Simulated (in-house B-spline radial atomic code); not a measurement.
Ionising Fr5+ with different functionals

Computed with an all-electron radial atomic-structure program (B-spline basis): four-component Dirac-Coulomb Hamiltonian, Fermi nucleus of rms radius 5.6951 fm, spin-restricted, spherical fractional occupations for the functionals. The ionisation energy is the difference of two self-consistent energies, [Xe] 4f14 5d10 6s2 6p2 → [Xe] 4f14 5d10 6s2 6p1, without Breit or QED terms; ε is the level of the shell that loses the electron (mean over j). The electron is taken from both j subshells in proportion to 2j + 1, so the result is a j average, not the step between ground levels.

Hybrids are left out here: with spherical fractional occupations of an open shell their exact exchange keeps a self-interaction that integer-occupation calculations don't have.

```
           method  rung  ΔSCF (eV)  -ε(6p) (eV)
         LDA VWN5   LDA      64.87        59.16
 relativistic LDA   LDA      64.79        59.10
         LDA PW92   LDA      64.86        59.16
LDA exchange-only   LDA      63.38        57.68
              PBE   GGA      64.38        58.72
           PBEsol   GGA          ?            ?
             BLYP   GGA      64.40        58.69
             RPBE   GGA      64.22        58.58
             PW91   GGA      64.51        58.84
             BP86   GGA          ?            ?
             AM05   GGA      64.46        58.80
             OLYP   GGA      64.20        58.58
```

Q: What does PBEsol give?

A: ΔSCF 64.47 eV, and -ε(6p) = 58.81 eV.

Q: What does BP86 give?

A: ΔSCF 64.58 eV, and -ε(6p) = 58.92 eV.

Q: How do they compare with the NIST value?

A: NIST lists 67 eV ± 2 (tabulated theory, ground level to ground level). Errors run from -3.62 to -2.13 eV; all lie within about twice that uncertainty, so the table can't rank the methods.

Cost: 12 timed runs behind this took 2.4 to 2.7 s of wall time each (median 2.5 s), on one thread (processor not recorded).
